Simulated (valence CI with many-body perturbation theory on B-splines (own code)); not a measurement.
**Db98+: electric-dipole lines**

Computed by relativistic CI+MBPT: five valence electrons over a frozen Dirac-Fock core [He], radial functions for each j: 11 s, 11 p, 10 d, 8 f, 5 g, 2 h, with the one-electron correlation potential Σ1 (screened to all orders), the two-electron term Σ2, the three-electron term Σ3, Breit, model QED; selected single and double excitations, second order for the rest, scaled by the run's own slope (own B-spline code, finite nucleus).

No measured spectrum was set against this ion. As an estimate, large intervals hold to a few tenths of a per cent, small ones and those within an open d or f shell to about a per cent. Among the levels kept, up to 6500 cm⁻¹ of a level comes from second order outside the variational space, and about a tenth of that is noise between levels of different J, which matters for small intervals.

Lines 201 to 250 of 599 in falling wavelength, among levels below 260730 × 10³ cm⁻¹, chosen from the strongest by gf and those to the six lowest levels. Wavelengths and rates use the calculated energies. Electric multipoles are in the length gauge, E1 and E2 with the static RPA response of the core. Weak lines are less certain than strong ones. Lines between different terms over intervals too small for the method are left out, as are lines whose strength nearly cancels.

Levels are named by their leading jj configuration (3d3/2^4 stands for four electrons in 3d with j = 3/2), which in mixed levels can hold well under half, so a name can repeat and another be missing. Letters in brackets count levels of one name in rising energy.

```
λ vac (Å)                               Upper                               Lower   A (s⁻¹)  log gf  Branch %
    5.143  (2s^2 2p1/2 2p3/2 3d3/2) J=1/2 [b]  (2s^2 2p1/2 2p3/2 3p1/2) J=3/2 [b]  2.96e+13   -0.63       0.3
    5.105  (2s^2 2p1/2 2p3/2 3d5/2) J=5/2 [b]     (2s 2p1/2^2 2p3/2 3s) J=3/2 [b]  7.92e+12   -0.73       0.1
    5.103  (2s^2 2p1/2 2p3/2 3d5/2) J=3/2 [a]         (2s 2p1/2^2 2p3/2 3s) J=1/2  5.99e+11   -2.03       0.0
    5.084  (2s 2p1/2^2 2p3/2 3d3/2) J=5/2 [a]  (2s 2p1/2^2 2p3/2 3p1/2) J=3/2 [a]  2.12e+13   -0.31       2.6
    5.073  (2s 2p1/2^2 2p3/2 3d3/2) J=5/2 [a]      (2s 2p1/2^2 2p3/2 3p1/2) J=5/2  2.43e+13   -0.25       3.0
    5.069  (2s 2p1/2^2 2p3/2 3d3/2) J=3/2 [b]      (2s 2p1/2^2 2p3/2 3p1/2) J=1/2  2.53e+13   -0.41       1.5
    5.069  (2s 2p1/2^2 2p3/2 3d3/2) J=3/2 [b]  (2s 2p1/2^2 2p3/2 3p1/2) J=3/2 [b]  1.99e+13   -0.51       1.2
    5.068          (2s^2 2p1/2^2 3d3/2) J=3/2          (2s^2 2p1/2^2 3p1/2) J=1/2  4.56e+13   -0.15       4.0
    5.065  (2s 2p1/2^2 2p3/2 3p3/2) J=3/2 [a]     (2s 2p1/2^2 2p3/2 3s) J=3/2 [a]  4.86e+13   -0.13       5.3
    5.062  (2s 2p1/2^2 2p3/2 3d3/2) J=5/2 [b]  (2s 2p1/2^2 2p3/2 3p1/2) J=3/2 [b]  4.61e+13    0.03       4.3
    5.060  (2s 2p1/2^2 2p3/2 3d3/2) J=3/2 [a]  (2s 2p1/2^2 2p3/2 3p1/2) J=3/2 [a]  3.66e+13   -0.25       2.4
    5.060  (2s^2 2p1/2 2p3/2 3d3/2) J=5/2 [a]      (2s^2 2p1/2 2p3/2 3p1/2) J=5/2  1.15e+13   -0.58       1.4
    5.053      (2s 2p1/2^2 2p3/2 3d3/2) J=7/2      (2s 2p1/2^2 2p3/2 3p1/2) J=5/2  4.58e+13    0.15      10.9
    5.049  (2s 2p1/2^2 2p3/2 3d3/2) J=3/2 [a]      (2s 2p1/2^2 2p3/2 3p1/2) J=5/2  9.53e+12   -0.84       0.6
    5.047  (2s^2 2p1/2 2p3/2 3d5/2) J=3/2 [b]     (2s 2p1/2^2 2p3/2 3s) J=3/2 [b]  7.55e+11   -1.94       0.0
    5.045  (2s^2 2p1/2 2p3/2 3d3/2) J=5/2 [a]  (2s^2 2p1/2 2p3/2 3p1/2) J=3/2 [a]  3.43e+13   -0.10       4.3
    5.044  (2s^2 2p1/2 2p3/2 3p3/2) J=1/2 [a]     (2s^2 2p1/2 2p3/2 3s) J=3/2 [b]  1.58e+13   -0.92      18.5
    5.038  (2s^2 2p1/2 2p3/2 3d3/2) J=3/2 [a]  (2s^2 2p1/2 2p3/2 3p1/2) J=3/2 [a]  1.66e+13   -0.60       0.6
    5.037  (2s^2 2p1/2 2p3/2 3p3/2) J=3/2 [a]     (2s^2 2p1/2 2p3/2 3s) J=3/2 [b]  3.76e+13   -0.24      43.0
    5.033  (2s 2p1/2^2 2p3/2 3p3/2) J=5/2 [b]     (2s 2p1/2^2 2p3/2 3s) J=3/2 [b]  5.06e+13    0.06       2.3
    5.033  (2s 2p1/2^2 2p3/2 3d3/2) J=1/2 [a]  (2s 2p1/2^2 2p3/2 3p1/2) J=3/2 [a]  4.71e+13   -0.45       6.1
    5.031  (2s^2 2p1/2 2p3/2 3d3/2) J=3/2 [a]      (2s^2 2p1/2 2p3/2 3p1/2) J=1/2  2.57e+13   -0.41       0.9
    5.031      (2s^2 2p1/2 2p3/2 3d3/2) J=7/2      (2s^2 2p1/2 2p3/2 3p1/2) J=5/2  4.64e+13    0.15      13.1
    5.027  (2s 2p1/2^2 2p3/2 3d3/2) J=1/2 [b]      (2s 2p1/2^2 2p3/2 3p1/2) J=1/2  4.13e+13   -0.50       2.3
    5.027  (2s 2p1/2^2 2p3/2 3d3/2) J=1/2 [b]  (2s 2p1/2^2 2p3/2 3p1/2) J=3/2 [b]  5.25e+12   -1.40       0.3
    5.025  (2s^2 2p1/2 2p3/2 3p3/2) J=5/2 [a]         (2s^2 2p1/2 2p3/2 3s) J=5/2  2.69e+12   -1.21       3.2
    5.022  (2s^2 2p1/2 2p3/2 3p3/2) J=1/2 [a]         (2s^2 2p1/2 2p3/2 3s) J=1/2  4.02e+13   -0.52      47.1
    5.015  (2s^2 2p1/2 2p3/2 3p3/2) J=3/2 [a]         (2s^2 2p1/2 2p3/2 3s) J=1/2  1.38e+13   -0.68      15.8
    5.009  (2s^2 2p1/2 2p3/2 3p3/2) J=3/2 [a]         (2s^2 2p1/2 2p3/2 3s) J=5/2  8.28e+12   -0.90       9.5
    5.009  (2s^2 2p1/2 2p3/2 3d3/2) J=1/2 [a]  (2s^2 2p1/2 2p3/2 3p1/2) J=3/2 [a]  3.54e+12   -1.57       0.2
    5.008      (2s^2 2p1/2 2p3/2 3d5/2) J=1/2         (2s 2p1/2^2 2p3/2 3s) J=1/2  6.87e+12   -1.29       0.1
    5.007  (2s^2 2p1/2 2p3/2 3d5/2) J=3/2 [b]         (2s 2p1/2^2 2p3/2 3s) J=1/2  8.49e+11   -1.89       0.0
    5.007      (2s^2 2p1/2 2p3/2 3p3/2) J=7/2         (2s^2 2p1/2 2p3/2 3s) J=5/2  6.58e+13    0.30      75.0
    5.006  (2s 2p1/2^2 2p3/2 3p3/2) J=5/2 [a]     (2s 2p1/2^2 2p3/2 3s) J=3/2 [a]  2.67e+13   -0.22       2.9
    5.002      (2s 2p1/2^2 2p3/2 3p3/2) J=7/2         (2s 2p1/2^2 2p3/2 3s) J=5/2  6.45e+13    0.29      81.4
    5.002  (2s^2 2p1/2 2p3/2 3d3/2) J=1/2 [a]      (2s^2 2p1/2 2p3/2 3p1/2) J=1/2  4.19e+13   -0.50       2.3
    4.998  (2s^2 2p1/2 2p3/2 3p3/2) J=5/2 [a]     (2s^2 2p1/2 2p3/2 3s) J=3/2 [a]  6.40e+13    0.16      76.8
    4.990  (2s^2 2p1/2 2p3/2 3d3/2) J=5/2 [b]      (2s^2 2p1/2 2p3/2 3p1/2) J=5/2  1.36e+13   -0.52       0.1
    4.989  (2s^2 2p1/2 2p3/2 3p3/2) J=1/2 [a]     (2s^2 2p1/2 2p3/2 3s) J=3/2 [a]  9.40e+12   -1.15      11.0
    4.983  (2s^2 2p1/2 2p3/2 3p3/2) J=3/2 [a]     (2s^2 2p1/2 2p3/2 3s) J=3/2 [a]  5.17e+12   -1.11       5.9
    4.983  (2s 2p1/2^2 2p3/2 3p3/2) J=1/2 [a]     (2s 2p1/2^2 2p3/2 3s) J=3/2 [a]  5.33e+13   -0.40       3.6
    4.979  (2s^2 2p1/2 2p3/2 3d3/2) J=3/2 [b]      (2s^2 2p1/2 2p3/2 3p1/2) J=5/2  9.89e+12   -0.83       0.1
    4.976  (2s^2 2p1/2 2p3/2 3d3/2) J=5/2 [b]  (2s^2 2p1/2 2p3/2 3p1/2) J=3/2 [a]  4.37e+12   -1.01       0.0
    4.974  (2s 2p1/2^2 2p3/2 3p3/2) J=3/2 [b]     (2s 2p1/2^2 2p3/2 3s) J=3/2 [b]  2.87e+13   -0.37       2.1
    4.965  (2s^2 2p1/2 2p3/2 3d3/2) J=3/2 [b]  (2s^2 2p1/2 2p3/2 3p1/2) J=3/2 [a]  9.50e+12   -0.85       0.1
    4.965          (2s^2 2p1/2^2 3p3/2) J=3/2             (2s^2 2p1/2^2 3s) J=1/2  6.79e+13    0.00      84.4
    4.958  (2s 2p1/2^2 2p3/2 3p3/2) J=3/2 [a]         (2s 2p1/2^2 2p3/2 3s) J=5/2  1.34e+13   -0.70       1.5
    4.952  (2s 2p1/2^2 2p3/2 3p3/2) J=1/2 [b]     (2s 2p1/2^2 2p3/2 3s) J=3/2 [b]  3.13e+12   -1.64       0.2
    4.946  (2s^2 2p1/2 2p3/2 3p3/2) J=3/2 [b]     (2s^2 2p1/2 2p3/2 3s) J=3/2 [b]  1.41e+13   -0.68      17.4
    4.935  (2s^2 2p1/2 2p3/2 3p3/2) J=5/2 [b]     (2s^2 2p1/2 2p3/2 3s) J=3/2 [b]  3.38e+13   -0.13      38.9
```

(1) How does gf follow from A for the line at 4.998 Å?

Results:

(1) gf = 1.4992 × (2J+1)_upper × A / σ², with σ = 20006334 cm⁻¹ and 2J+1 = 6: gf = 1.44.

Timing: a run of the calculation behind this took 1.9 min on one thread of Arm Neoverse V1. The host was shared, so the time is rough.
